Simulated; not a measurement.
Results of a calculation; reference values are marked as such.
All-electron atom: neutral platinum in [Xe] 4f14 5d9 6p1 (not the ground configuration).

Code: a radial shooting solver on a logarithmic mesh with Libxc functionals. Model: Dirac Kohn-Sham, BLYP, spin-unpolarised, spherical densities, finite nucleus; open shells fill j = l - 1/2 first; Fermi nuclear charge, rms radius 5.427 fm.

Energy parts (eV):
part                       energy
total                  -501879.87
kinetic                 573873.42
electron-nucleus      -1261480.75
Hartree                 195471.83
exchange-correlation     -9744.37

Orbitals (lengths in bohr, moments of r in powers of bohr):
orbital  occ.  eigenvalue (eV)       <r^4>  small-component weight
1s1/2       2        -78281.22   4.523e-07                8.75e-02
2s1/2       2        -13743.48  0.00006621                2.00e-02
2p1/2       2        -13176.88  0.00003943                2.01e-02
2p3/2       4        -11447.52  0.00006032                1.79e-02
3s1/2       2        -3228.819    0.002416                6.66e-03
3p1/2       2        -2973.494    0.002110                6.61e-03
3p3/2       4        -2593.372    0.002887                5.98e-03
3d3/2       4        -2166.525    0.001924                5.86e-03
3d5/2       6        -2084.581    0.002115                5.69e-03
4s1/2       2        -694.5862     0.05483                2.24e-03
4p1/2       2        -586.1049     0.05879                2.15e-03
4p3/2       4        -495.5358     0.07997                1.91e-03
4d3/2       4        -317.4712     0.09708                1.71e-03
4d5/2       6        -300.6298      0.1067                1.65e-03
5s1/2       2        -102.9846       1.522                5.52e-04
4f5/2       6         -73.1720      0.2159                1.27e-03
4f7/2       8         -69.7178      0.2295                1.24e-03
5p1/2       2         -68.3602       2.230                4.68e-04
5p3/2       4         -53.3953       3.281                3.94e-04
5d3/2       4          -8.3466       21.31                1.99e-04
5d5/2       5          -7.0012       27.27                1.82e-04
6s1/2       0          -6.7824       149.3                5.93e-05
6p1/2       1          -2.0476       823.4                2.60e-05
6p3/2       0          -1.4648        1544                1.84e-05

The highest occupied level is 6p1/2 at -2.048 eV. The configuration is held as typed, so some empty levels lie below it. The electron density at the nucleus is 1.975e+06 e/bohr^3. The density falls to 0.001 e/bohr^3 at r = 4.59 bohr. Summed over all electrons, <r^2> = 71.38 bohr^2, which gives a Langevin (diamagnetic) susceptibility term of -56.5 x 10^-6 cm^3/mol.

Cost: the calculation behind this needed 0.23 s on one thread (processor not recorded).
